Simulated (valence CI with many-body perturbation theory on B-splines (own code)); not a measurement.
Fl99+ in brief

Computed by valence CI with perturbative core correlation (CI+MBPT): five valence electrons over a frozen Dirac-Fock core [Ne], radial functions for each j: 11 s, 11 p, 10 d, 8 f, 5 g, 2 h, with the one-electron correlation potential Σ1 (screened to all orders), the two-electron term Σ2, the three-electron term Σ3, Breit, model QED; selected single and double excitations, second order for the rest, scaled by the run's own slope (own B-spline code, finite nucleus).

No measured spectrum was set against this ion. As an estimate, large intervals hold to a few tenths of a per cent, small ones and those within an open d or f shell to about a per cent. Among the levels kept, up to 4000 cm⁻¹ of a level comes from second order outside the variational space, and about a tenth of that is noise between levels of different J, which matters for small intervals. The start configuration was taken from a lighter ion of the sequence.

Levels are named by their leading jj configuration (3d3/2^4 stands for four electrons in 3d with j = 3/2), which in mixed levels can hold well under half, so a name can repeat and another be missing.

Rates and lifetimes use the calculated energies. Strong lines usually hold to 10 to 20 %, long lifetimes can be off by a factor of two.

Problem. What is the ground level?

Solution. (3s^2 3p1/2^2 3p3/2) J=3/2, composition 50 % 3s2 3p3 2P° + 28 % 3s2 3p3 2D° + 23 % 3s2 3p3 4S°, g = 1.302.

Problem. What is the ionisation energy?

Solution. 16796 eV.

Problem. Where does the other parity begin?

Solution. At (3s^2 3p1/2^2 3d3/2) J=3/2, 405.7 eV.

Problem. How well does LS coupling describe the low levels?

Solution. Among the lowest 20 levels the leading LS term, summed over configurations, holds 49 % on average. For single configurations the figures are 47 % in LS and 90 % in jj coupling. Terms mix most in the J = 3/2 level at 3689.6 eV, where the leading one holds 28 %.

Problem. Among levels below 8277.1 eV, which E1 lines absorb most strongly from the ground level?

Solution. to (3s^2 3p1/2 3p3/2 3d3/2) J=3/2 at 0.3269 nm, f = 0.829; to (3s^2 3p1/2 3p3/2 3d3/2) J=5/2 at 0.3298 nm, f = 0.571; to (3s^2 3p1/2^2 4d5/2) J=5/2 at 0.1558 nm, f = 0.387.

Problem. Name the longest-lived excited levels whose lifetime is computed, and their main decay.

Solution. (3s^2 3p1/2 3p3/2 3d5/2) J=9/2 at 4287.9 eV lives 36.0 ps, mostly by E2 to (3s^2 3p1/2^2 3d5/2) J=5/2; (3s^2 3p1/2^2 3d3/2) J=3/2 at 405.7 eV lives 28.7 ps, mostly by E1 to (3s^2 3p1/2^2 3p3/2) J=3/2; (3s^2 3p1/2 3p3/2 3d3/2) J=7/2 at 3695.9 eV lives 26.3 ps, mostly by E2 to (3s^2 3p1/2^2 3d3/2) J=3/2.

Cost: a run of the calculation behind this took 2.8 min (wall time) on one thread of Arm Neoverse V1. The host was shared, so the time is rough.
